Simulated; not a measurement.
Reactions of `[SiH3][O][In]([SH])[Br]`.

Computed with an electronic-structure code on PBE0-D4/def2-TZVP structures; ΔE is electronic, products minus reactants. CCSD(T)/CBS is the MP2 limit (def2-TZVPP, def2-QZVPP) plus CCSD(T) − MP2 in def2-TZVPP, frozen cores. This one scheme is used for every species. Functionals use def2-TZVPP. B3LYP here is the variant with VWN-RPA as its local correlation; programs differ in this. Elements past krypton have def2 core potentials. For Br, Cd, Ge, In outer-core shells are correlated without core-valence functions, which leaves a few kJ/mol of doubt a bond. Scalar relativity is left out up to krypton. Each species was taken in one conformer, which may not be the lowest.

| reaction | ωB97X-V (kJ/mol) | B3LYP-D4 (kJ/mol) | MP2/CBS(def2) (kJ/mol) | ωB97M-V (kJ/mol) | CCSD(T)/CBS(def2) (kJ/mol) |
| --- | --- | --- | --- | --- | --- |
| `[SiH3][O][In]([SH])[Br]` + H–F → `[F][In]([SH])[O][SiH3]` + HBr | 73 | 76 | 91 | 77 | 84 |
| `[SiH3][O][In]([SH])[Br]` + `FC1(Cl)O[SiH2]1` → `[F][In]([SH])[O][SiH3]` + `ClC1(Br)O[SiH2]1` | 82 | 78 | 64 | 83 | 73 |
| `[SiH3][O][In]([SH])[Br]` + HCl → `[SiH3][O][In]([SH])[Cl]` + HBr | 18 | 20 | 23 | 19 | 22 |
| `[SiH3][O][In]([SH])[Br]` + H–F → `[F][In]([SH])[Br]` + silanol | -16 | -15 | 1 | -15 | -3 |
| `[SiH3][O][In]([SH])[Br]` + `C#C[SiH3]` → `[SiH3][O][InH][Br]` + `C#C[SiH2]S` | 24 | 27 | 30 | 23 | 29 |
| `[SiH3][O][In]([SH])[Br]` + `[NH2][Cd][Cl]` → `[NH2][In]([SH])[Br]` + `[SiH3][O][Cd][Cl]` | -3 | 1 | 3 | -2 | 1 |
| `[SiH3][O][In]([SH])[Br]` + `BN` → `BN[SiH3]` + `[OH][In]([SH])[Br]` | 63 | 64 | 64 | 63 | 64 |
| `[SiH3][O][In]([SH])[Br]` + H₂S → `[SH][In]([SH])[Br]` + silanol | -45 | -48 | -48 | -49 | -44 |
| `[SiH3][O][In]([SH])[Br]` + H₂O → `[OH][In]([SH])[Br]` + silanol | 14 | 15 | 21 | 14 | 21 |
| `[SiH3][O][In]([SH])[Br]` + `[OH][GeH]([F])[F]` → `[F][GeH]([F])[O][SiH3]` + `[OH][In]([SH])[Br]` | 3 | 2 | 5 | 4 | 5 |

Largest T1 diagnostic: 0.015, for `[F][In]([SH])[O][SiH3]`.

Wall-clock times of runs on species here (2 to 9 atoms): PBE0-D4/def2-TZVPP single point (24 runs), 0.15 to 8.5 s each; B97M-V/def2-TZVPP single point (21 runs), 0.45 to 17 s each; wB97M-V/def2-TZVPP single point (24 runs), 0.55 to 66 s each; PBE0-D4/def2-TZVP vibrational analysis (20 runs), 0.8 s to 4.4 min each. They ran on 2 to 4 threads of various AMD EPYC, Arm Neoverse and Intel Xeon processors (where recorded). Some hosts were shared, so the times are rough. The program was a development build.
